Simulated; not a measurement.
The numbers below are computed, except where a source is named.
Ne2+, 8 electrons, occupied as 2s2 2p6 (not the ground configuration).

Code: a radial shooting solver on a logarithmic mesh with Libxc functionals. Model: scalar-relativistic Kohn-Sham, exchange-only PBE, spin-polarised, spherical densities, finite nucleus; Fermi nuclear charge, rms radius 3.0055 fm.

Energy parts (eV):
part                 energy
total             -1642.598
kinetic            1644.512
electron-nucleus  -4212.744
Hartree            1130.797
exchange           -205.162

Orbitals (lengths in bohr, moments of r in powers of bohr; r(90%) holds 90 % of the orbital's charge):
2s: occ. 2; eigenvalue (eV) -86.8750; r(90%) 1.21
2p: occ. 6; eigenvalue (eV) -66.5753; r(90%) 1.17

The highest occupied level is 2p at -66.575 eV. The density falls to 0.001 e/bohr^3 at r = 2.24 bohr. The electron density at the nucleus is 50.1 e/bohr^3 (large components only).

Empty levels of this run are not shown, since the potential may be unsettled where no density lies.

The run behind this needed 0.51 s of wall time on one thread (processor not recorded).
